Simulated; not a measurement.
Reactions of `C=C[O][GaH2]`.

Program: an electronic-structure code. Geometries: PBE0-D4/def2-TZVP. ΔE: electronic, gas phase. CCSD(T)/CBS is the MP2 limit (def2-TZVPP, def2-QZVPP) plus CCSD(T) − MP2 in def2-TZVPP, frozen cores. This one scheme is used for every species. Functionals use def2-TZVPP. B3LYP here is the variant with VWN-RPA as its local correlation; programs differ in this. def2 core potentials past Kr. For Ga, Sn outer-core shells are correlated without core-valence functions, which leaves a few kJ/mol of doubt a bond. Scalar relativity is left out up to krypton. Each species was taken in one conformer, which may not be the lowest. Close contacts that the SMILES don't draw, and that count in the energies: O···Ga 2.22 Å in `C[C](C)([GaH2])CO`; Ga···O 2.21 Å in `OB[NH][GaH2]`.

```
                                                               reaction  B3LYP-D4 (kcal/mol)  CCSD/CBS(def2) (kcal/mol)  PBE0-D4 (kcal/mol)  CCSD(T)/CBS(def2) (kcal/mol)
                         `C=C[O][GaH2]` + `BO` → `BOC=C` + `[OH][GaH2]`                  1.8                        0.9                 1.9                           1.1
           `C=C[O][GaH2]` + `C=[CH][SnH3]` → `[GaH2][SnH3]` + `C=COC=C`                 11.2                       13.6                 9.0                          14.0
          `C=C[O][GaH2]` + `CC(C)(C)CO` → `C[C](C)([GaH2])CO` + `C=COC`                 27.0                       27.4                25.9                          27.0
          `C=C[O][GaH2]` + `B[SiH](O)OC` → `CO[SiH](O)[GaH2]` + `BOC=C`                -24.5                      -23.3               -25.0                         -23.3
                   `C=C[O][GaH2]` + `OBNCO` → `OB[NH][GaH2]` + `C=COCO`                  9.3                        7.0                 7.5                           6.7
             `C=C[O][GaH2]` + `[SiH3]CS` → `C=CSC[SiH3]` + `[OH][GaH2]`                 -5.2                       -6.3                -5.9                          -6.9
`C=C[O][GaH2]` + `[OH][GaH][SiH2]F` → `[OH][GaH][GaH2]` + `C=CO[SiH2]F`                -15.6                      -17.3               -14.7                         -16.3
      `C=C[O][GaH2]` + `C#CCC[SiH3]` → `[SiH3][CH2][GaH2]` + `C#CCOC=C`                 25.4                       25.0                24.1                          24.8
```

Largest T1 diagnostic: 0.015, for `C=C[O][GaH2]`.

Wall-clock times of runs on species here (5 to 18 atoms): PBE0-D4/def2-TZVPP single point (23 runs), 0.65 to 9.5 s each on 2 to 4 threads, plus one NVIDIA H100 GPU for 3 of the runs; MP2/def2-QZVPP single point (20 runs), 4.8 to 33 s each on 2 to 4 threads, plus one NVIDIA H100 GPU for 3 of the runs; CCSD(T)/def2-QZVPP single point (3 runs), 4.3 to 39 s each on 2 threads, plus one NVIDIA H100 GPU for 2 of the runs; PBE0-D4/def2-TZVP vibrational analysis (15 runs), 13 s to 3.2 min each on 2 to 4 threads, plus one NVIDIA H100 GPU for one of the runs. They ran on various AMD EPYC, Arm Neoverse and Intel Xeon processors (where recorded). Some hosts and some GPUs were shared, so the times are rough. The program was a development build.
